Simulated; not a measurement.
Ru(C5H4SiH3)2 (C₁₀H₁₄RuSi₂), relaxed as a singlet with RKS PBE-D4/def2-SVP, starting from the GFN2-xTB geometry. Force threshold 0.03 eV/Å.

In the def2 sets Ru takes a core potential; there is no spin–orbit coupling. The relaxation made no stability test and no search for a lower SCF solution.

Start:

```xyz
27

Ru   -0.024    0.039   -0.010
C    -1.830   -1.221   -0.262
Si   -2.454   -2.120   -1.780
C    -1.007   -1.769    0.771
C    -0.910   -0.825    1.830
C    -1.662    0.325    1.458
C    -2.219    0.084    0.172
H    -2.722   -1.161   -2.856
H    -3.699   -2.805   -1.414
H    -1.464   -3.105   -2.222
H    -0.648   -2.791    0.807
H    -0.465   -1.001    2.801
H    -1.886    1.168    2.100
H    -2.942    0.717   -0.327
C     1.850    1.189    0.270
Si    2.576    1.923    1.832
C     2.156   -0.091   -0.288
C     1.540   -0.195   -1.565
C     0.833    1.017   -1.807
C     1.018    1.862   -0.679
H     1.641    2.890    2.414
H     3.823    2.604    1.468
H     2.862    0.858    2.797
H     2.865   -0.798    0.127
H     1.695   -0.990   -2.283
H     0.363    1.297   -2.741
H     0.710    2.898   -0.613
```

| step | energy (eV) | largest force component (eV/Å) | SCF passes |
| --- | --- | --- | --- |
| 1 | -28904.0716 | 0.809 | 23 |
| 2 | -28904.4216 | 0.408 | 21 |
| 3 | -28904.4622 | 0.104 | 22 |
| 4 | -28904.4687 | 0.530 | 21 |
| 5 | -28904.4905 | 0.061 | 22 |
| 6 | -28904.4924 | 0.044 | 23 |
| 7 | -28904.4929 | 0.011 | 24 |

Force components are those of the run's own axes.

End:

```tsv
atom	x (Å)	y (Å)	z (Å)
Ru1	-0.030	0.049	-0.013
C2	-1.816	-1.194	-0.149
Si3	-2.252	-2.039	-1.762
C4	-0.943	-1.709	0.890
C5	-0.782	-0.697	1.900
C6	-1.551	0.455	1.502
C7	-2.187	0.152	0.247
H8	-2.463	-0.999	-2.829
H9	-3.514	-2.859	-1.655
H10	-1.134	-2.959	-2.169
H11	-0.481	-2.704	0.901
H12	-0.182	-0.788	2.814
H13	-1.642	1.395	2.062
H14	-2.842	0.827	-0.318
C15	1.844	1.147	0.162
Si16	2.415	1.776	1.830
C17	2.100	-0.165	-0.403
C18	1.384	-0.279	-1.646
C19	0.679	0.957	-1.869
C20	0.960	1.833	-0.762
H21	1.389	2.727	2.383
H22	3.732	2.508	1.746
H23	2.588	0.617	2.773
H24	2.733	-0.942	0.045
H25	1.381	-1.153	-2.310
H26	0.045	1.192	-2.733
H27	0.570	2.852	-0.637
```

By distances, no bond broke or formed. The bond that changes most is Si16–H22, from 1.47 to 1.51 Å (atoms count from 1).

No frequencies were taken in this run, so the end may be a saddle point.

Hardware: 4 threads of Arm Neoverse V1 on a shared host. Wall time 46 s.
